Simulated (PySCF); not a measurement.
A PySCF script (with the pyscf-properties extension) for the NMR shieldings of SMILES FC(F)(F)C[Se]/C=C/C[SiH3], C5H9F3SeSi, on a GFN2-xTB geometry:

```python
import basis_set_exchange as bse
import numpy as np
from pyscf import gto, dft
from pyscf.prop import nmr

atoms = """
F     2.211815   -0.601557   -1.128925
C     3.172142   -0.060157   -0.366493
F     3.275783    1.222561   -0.729031
F     4.321759   -0.656040   -0.739458
C     2.909633   -0.227383    1.107760
Se    1.396123    0.902658    1.673316
C     0.024919   -0.052232    0.752375
C    -0.925891    0.547114    0.048712
C    -2.029765   -0.163720   -0.632451
Si   -3.710230    0.149589    0.232339
H     2.692594   -1.276041    1.319891
H     3.791078    0.095205    1.662827
H     0.073609   -1.126971    0.869863
H    -0.930228    1.626555   -0.029048
H    -1.823846   -1.233997   -0.664186
H    -2.101675    0.192839   -1.660894
H    -4.745184   -0.529169   -0.548569
H    -3.650692   -0.389876    1.589990
H    -3.961748    1.589874    0.264850
"""
names = dict.fromkeys(["F", "C", "Se", "Si", "H"], "pcSseg-1")
basis = {el: gto.basis.parse(bse.get_basis(n, elements=[el], fmt="nwchem")) for el, n in names.items()}
mol = gto.M(atom=atoms, basis=basis, charge=0, verbose=0)
mf = dft.RKS(mol, xc="PBE0")
mf.grids.level = 2
mf.grids.alignment = dft.numint.BLKSIZE   # the property module wants whole blocks of grid points
mf.conv_tol = 1e-9
mf.kernel()

calc = nmr.RKS(mf)   # GIAO
C = mf.mo_coeff
Co = C[:, mf.mo_occ > 0]
resp = mf.gen_response(singlet=True, hermi=2)
def vind(x):   # induced exchange potential for any number of trial vectors
    d = np.einsum("pi,xij,qj->xpq", C, 2 * x.reshape(-1, C.shape[1], Co.shape[1]), Co, optimize=True)
    return np.einsum("xpq,pi,qj->xij", resp(d - d.transpose(0, 2, 1)), C, Co, optimize=True).ravel()
mo1, _ = nmr.rhf.solve_mo1(calc, with_cphf=vind)
sigma = calc.kernel(mo1)
for i, s in enumerate(sigma):   # ppm
    w = np.linalg.eigvalsh((s + s.T) / 2)
    print("%2d %-2s iso %8.1f  s11 %8.1f  s22 %8.1f  s33 %8.1f" % (i, mol.atom_pure_symbol(i), w.mean(), *w))
```

Question: What are the results?

Answer: 
```
 0 F  iso    248.7  s11    172.3  s22    249.2  s33    324.7
 1 C  iso     51.9  s11     45.1  s22     52.9  s33     57.6
 2 F  iso    251.1  s11    169.3  s22    250.2  s33    333.7
 3 F  iso    245.3  s11    154.1  s22    239.2  s33    342.6
 4 C  iso    146.9  s11    132.1  s22    144.9  s33    163.7
 5 Se iso   1488.3  s11   1139.1  s22   1396.0  s33   1929.7
 6 C  iso     56.2  s11    -37.2  s22     76.2  s33    129.6
 7 C  iso     41.3  s11    -76.0  s22     51.2  s33    148.6
 8 C  iso    165.9  s11    149.6  s22    158.5  s33    189.7
 9 Si iso    418.5  s11    383.2  s22    411.0  s33    461.4
10 H  iso     28.6  s11     23.2  s22     27.8  s33     34.7
11 H  iso     29.0  s11     23.3  s22     27.5  s33     36.2
12 H  iso     25.6  s11     22.7  s22     23.4  s33     30.8
13 H  iso     25.4  s11     21.4  s22     23.8  s33     30.9
14 H  iso     29.7  s11     25.4  s22     30.3  s33     33.4
15 H  iso     29.8  s11     25.2  s22     28.6  s33     35.5
16 H  iso     27.7  s11     24.4  s22     25.1  s33     33.6
17 H  iso     28.0  s11     24.6  s22     27.1  s33     32.5
18 H  iso     27.9  s11     24.6  s22     26.4  s33     32.6
```

These numbers come from an equivalent density-fitted implementation of the same equations, which agrees with the script to about 0.01 ppm for H and up to a few tenths of a ppm for heavy atoms, so last digits may differ.

Relativistic effects, spin–orbit coupling among them, are left out; they matter for Se and for the light atoms bonded to it.

Size and cost of the density-fitted run: 246 basis functions, 2.3 min wall time on 1 thread of an Arm Neoverse N1, shared host; peak memory 1.1 GiB.
